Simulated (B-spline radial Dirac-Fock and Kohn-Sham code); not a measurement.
# Magnetic form factor of the 5d shell of At¹²⁺

System: astatine as At¹²⁺ in the configuration [Xe] 4f14 5d5.

The computed values come from an atomic code on a B-spline grid: relativistic Hartree-Fock (Dirac-Fock) wave functions, averaged over the configuration. ⟨j_K⟩ is the integral of the 5d radial density with the spherical Bessel function j_K(4πsr), s = sin θ/λ.

```csv
s (Å⁻¹),⟨j0⟩,⟨j2⟩,⟨j4⟩
0,1.0000,0.0000,0.0000
0.1,0.9212,0.0311,0.0004
0.12,0.8882,0.0437,0.0007
0.15,0.8301,0.0656,0.0017
0.18,0.7636,0.0899,0.0033
0.22,0.6655,0.1240,0.0070
0.27,0.5355,0.1653,0.0143
0.33,0.3821,0.2066,0.0274
0.41,0.2043,0.2383,0.0514
0.49,0.0747,0.2390,0.0790
0.6,-0.0200,0.1984,0.1124
0.74,-0.0375,0.1157,0.1316
0.9,-0.0003,0.0352,0.1166
1.1,0.0377,-0.0083,0.0688
1.35,0.0381,-0.0032,0.0175
```

Radial moments of the shell: ⟨r²⟩ = 1.108, ⟨r⁴⟩ = 1.769, ⟨r⁶⟩ = 3.800 in powers of bohr.
